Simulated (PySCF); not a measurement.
NICS in isomers of C7H9PSi.

NICS = −σ at a ghost point: NICS(0) at the centroid of the ring atoms, NICS(1) 1 Å to either side along the normal of their mean plane, zz for the tensor component along that normal. Level: GIAO PBE0/pcSseg-1 (PySCF, non-relativistic, gas phase) on the GFN2-xTB geometries, one conformer each. Atom numbers follow the mapped SMILES.

**Question.** Order these rings by mean NICS(1)zz, lowest (most negative) first (ppm).
A. ring P3–C4–C6–C7–C8 in `[CH:1]#[C:2][p:3]1[c:4]([CH3:5])[cH:6][cH:7][c:8]1[SiH3:9]`
B. ring C3–C4–C5–C7–C8–P9 in `[CH2:1]=[CH:2][c:3]1[cH:4][c:5]([SiH3:6])[cH:7][cH:8][p:9]1`
C. ring C4–C5–C6–C7–C8–C9 in `[H]/[P:3]=[C:2](/[SiH3:1])[c:4]1[cH:5][cH:6][cH:7][cH:8][cH:9]1`

**Answer.** C (-26.7), B (-23.0), A (-7.7).

| SMILES | ring | NICS(0) | NICS(1) | NICS(1)zz | HOMA | rms pucker (Å) | ring atoms with four or more neighbours |
| --- | --- | --- | --- | --- | --- | --- | --- |
| [H]/P=C(/[SiH3])c1ccccc1 | 6-membered carbocycle; formal bonds all aromatic | -7.9 | -10.7 | -26.7 | 0.99 | 0.00 | 0 |
| C=Cc1cc([SiH3])ccp1 | 6-membered ring with P; formal bonds all aromatic | -5.8 | -9.5 | -23.0 | 0.90 | 0.00 | 0 |
| C#Cp1c(C)ccc1[SiH3] | 5-membered ring with P; bonds drawn aromatic by RDKit's count | -2.0 | -4.8 | -7.7 | -0.14 | 0.04 | 0 |

NICS(0) gives the same order. The isotropic NICS(1) gives the same order. HOMA uses Krygowski's 1993 parameters. NICS(1) and NICS(1)zz are means over the two faces.

Cost: 3 timed runs behind this (PBE0/pcSseg-1 NMR shielding; inputs of 18 atoms) needed 41 to 95 s of wall time each, on one thread of AMD EPYC (where recorded). Some machines were shared with other jobs.
